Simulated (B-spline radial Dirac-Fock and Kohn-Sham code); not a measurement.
Subshell cross sections of Cm, photon energy Mg Kα (1253.6 eV)

System: neutral curium, configuration [Rn] 5f6 6d1 7s2 7p1 (not the ground configuration).

Method: a relativistic central-field model (Hartree-Slater potential of the initial state, Latter tail, multipole expansion of the photon field, Dirac-Fock thresholds). Computed with an atomic code on a B-spline grid. The asymmetry parameter β is from the dipole term alone. Kinetic energies are from the vacuum level. Open shells are spread statistically over j, without multiplet splitting.

```
subshell  electrons  binding (eV)  kinetic (eV)  σ (kb)      β
   4p3/2          4        1231.5         22.10     143  -0.64
   4d3/2          4         942.3         311.3     192  -0.04
   4d5/2          6         888.8         364.8     309   0.40
   4f5/2          6         506.3         747.3     567   0.74
   4f7/2          8         492.3         761.3     730   0.78
      5s          2         407.3         846.3    14.0   1.43
   5p1/2          2         332.1         921.5    11.2   1.02
   5p3/2          4         259.5         994.1    46.2   1.08
   5d3/2          4         146.2        1107.4    48.3   0.83
   5d5/2          6         135.2        1118.4    72.9   1.16
   5f5/2       2.57         17.83        1235.8    22.4   1.01
   5f7/2       3.43         16.38        1237.2    28.3   1.03
      6s          2         70.54        1183.1    3.32   1.50
   6p1/2          2         45.48        1208.1    2.38   1.20
   6p3/2          4         32.45        1221.1    8.12   1.19
   6d3/2        0.4          7.80        1245.8   0.449   0.92
   6d5/2        0.6          7.22        1246.4   0.631   1.23
      7s          2          7.64        1246.0   0.423   1.51
   7p1/2       0.33          4.39        1249.2  0.0308   1.23
   7p3/2       0.67          3.53        1250.1  0.0787   1.20
```

Branching ratios of the spin-orbit partners (statistical value in brackets): 4d 1.61 (1.50), 4f 1.29 (1.33), 5p 4.14 (2.00), 5d 1.51 (1.50), 5f 1.26 (1.33), 6p 3.41 (2.00), 6d 1.41 (1.50), 7p 2.56 (2.00).
